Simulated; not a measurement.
Trial structure: LaCl3 (intended: bonds La1–Cl2, La1–Cl3, La1–Cl4), all coordinates scaled by 0.88.

```xyz
4

La     0.0000     0.0000     0.0000
Cl    -1.9405    -1.1648    -0.2623
Cl     0.1302     2.1671    -0.6911
Cl     1.8103    -1.0023     0.9534
```
Charge 0, spin multiplicity 3.

Calculation: PBE0/def2-TZVP with def2 ECPs, unrestricted as run.

After 7 energy evaluations the energy has fallen by 69.9 kcal/mol and the intended bonds are there. The end point (Cs): probably a shallow saddle point (54i cm⁻¹; another run reaches a lower structure with the same bonds). The lowest imaginary mode moves mainly Cl2, Cl4, Cl3, La1.
Pushed off the saddle, the structure relaxes by a further 0.05 kcal/mol and now the bonds are those of the previous point (now against before: Cl–La 2.66/2.73 against 2.64/2.71 Å, perhaps another electronic state). The end point (C2v): minimum.

Final geometry:
Bonds (Å): La1–Cl2 2.656, La1–Cl3 2.732, La1–Cl4 2.658; angles (°): Cl2–La1–Cl3 116.4, Cl2–La1–Cl4 127.2, Cl3–La1–Cl4 116.4.

Another start of this set ends 12.6 kcal/mol lower at this level (same bonds; that end against this one: Cl–La 2.61/2.79/2.80 against 2.66/2.73 Å; sorted bond angles differing by up to 60°, perhaps another electronic state; Cs). At the end point <S²> = 2.01. Spin–orbit coupling is left out, which matters for heavy atoms. The multiplicity was held at 3, so these are structures of an excited state; the ground state of LaCl3 is a closed-shell singlet, which was not computed here. Bonds are judged by distance (1.2 times the sum of covalent radii, 1.32 for bridging hydrogen, 1.5 where pieces are held stiffly; atoms across a flat four-ring of two O, N, S or halogen bridges, and doubly bridged s-block atoms, are not joined).
